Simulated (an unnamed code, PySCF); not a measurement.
C2H5ClSe, SMILES CC[Se]Cl. Atoms are numbered in the order given.

```xyz
9

Se    -0.2018     0.0462     0.7985
Cl     1.3074     1.0388    -0.4293
C     -0.5868    -1.3959    -0.4420
C     -1.2078    -0.9332    -1.7506
H     -1.2684    -2.0461     0.1333
H      0.3484    -1.9532    -0.5983
H     -0.5327    -0.2356    -2.2684
H     -2.1645    -0.4184    -1.5753
H     -1.3885    -1.7940    -2.4148
```
Charge 0, spin multiplicity 1.

The structure is a stationary point at ωB97X-D3(BJ)/def2-SVP. The values are those of a single conformer.

Two levels are set side by side: PBE-D3(BJ)/def2-SVP (unnamed code) and ωB97X-D3(BJ)/def2-SVP (PySCF). Each level has its own optimised geometry; the coordinates shown are those of the second. Frequencies come from the Hessian of PySCF at each geometry. Differences are taken from unrounded values.

| quantity | ωB97X-D3(BJ) | PBE-D3(BJ) | PBE-D3(BJ) minus ωB97X-D3(BJ) |
|---|---|---|---|
| mean bond length (Å) | 1.394 | 1.407 | 0.013 |
| bond Se1–Cl2 (Å) | 2.184 | 2.218 | 0.034 |
| bond Se1–C3 (Å) | 1.941 | 1.968 | 0.027 |
| bond C3–C4 (Å) | 1.521 | 1.520 | -0.001 |
| bond C3–H5 (Å) | 1.104 | 1.113 | 0.009 |
| bond C3–H6 (Å) | 1.100 | 1.108 | 0.008 |
| bond C4–H7 (Å) | 1.100 | 1.108 | 0.008 |
| bond C4–H8 (Å) | 1.101 | 1.108 | 0.007 |
| bond C4–H9 (Å) | 1.102 | 1.110 | 0.008 |
| highest harmonic wavenumber (cm⁻¹) | 3183 | 3081 | -102 |
| mean harmonic wavenumber (cm⁻¹) | 1416 | 1356 | -60 |
| zero-point energy (kcal/mol) | 42.52 | 40.72 | -1.80 |

GGA bonds tend to be longer and softer than those of functionals with exact exchange. Differences between two approximate levels are no errors against the true value.
